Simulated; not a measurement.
Exchange energies: the exact (Fock) value of the Kohn-Sham orbitals and density-functional approximations, in hartree. Species: Al+ [Ne] 3s2; Cr [Ar] 3d5 4s1. Calculated with a radial shooting solver on a logarithmic mesh with Libxc functionals: non-relativistic Kohn-Sham, r2SCAN, spin-polarised, spherical densities, point nucleus; meta-GGA in the generalised Kohn-Sham scheme. Every spin shell is full or empty, so the densities are truly spherical. Functionals are evaluated on that one density, not self-consistently.

| functional | Al+ | Cr |
|---|---|---|
| exact | -17.8744 | -47.6742 |
| LDA | -16.364 | -44.596 |
| B88 | -17.888 | -47.822 |
| PBE | -17.792 | -47.579 |
| RPBE | -17.910 | -47.764 |
| PW91 | -17.865 | -47.786 |
| PW86 | -18.001 | -47.951 |
| OPTX | -17.879 | -47.990 |
| B86b | -17.910 | -47.845 |
| TPSS | -17.937 | -47.841 |
| r2SCAN | -17.888 | -47.779 |
| MS2 | -17.922 | -47.714 |
| Tao-Mo | -17.887 | -47.607 |
| MVS | -17.842 | -47.726 |

Of two timed runs behind this, the shorter took 0.18 s of wall time and the longer 0.24 s, on one thread (processor not recorded).
